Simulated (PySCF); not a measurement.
C2H7Ga. Atoms are numbered in the order given.

```xyz
10

Ga    -0.0630    -0.8243     0.0000
H      0.9165    -2.0641     0.0000
H     -1.6240    -1.0751     0.0000
C      0.6698     1.0238     0.0000
C     -0.3568     2.1610     0.0000
H      1.3431     1.0977    -0.8746
H      1.3431     1.0977     0.8746
H     -1.0135     2.1177     0.8845
H     -1.0135     2.1177    -0.8845
H      0.1240     3.1545     0.0000
```

The structure is a stationary point at B3LYP-D3(BJ)/def2-SVP. The structure was generated by enumeration; whether it is a known compound was not checked.

Calculation: PBE/def2-TZVPD in PySCF.

ESP charges are fitted to the potential on shells at 1.4 to 2.0 van der Waals radii. Atomic charges (e):

```csv
atom,IAO,ESP fit,meta-Löwdin
Ga1,0.50,0.56,0.30
H2,-0.13,-0.24,-0.07
H3,-0.13,-0.23,-0.07
C4,-0.54,-0.01,-0.40
C5,[?],-0.14,-0.33
H6,[?],-0.02,0.12
H7,[?],-0.02,0.12
H8,[?],0.02,0.11
H9,[?],0.02,0.11
H10,[?],0.04,0.11
```

Task: What belongs in the gaps? (An estimate is asked for; the answer gives what the named calculation found.)

Result: 
- C5, IAO: -0.42
- H6, IAO: 0.15
- H7, IAO: 0.15
- H8, IAO: 0.14
- H9, IAO: 0.14
- H10, IAO: 0.14
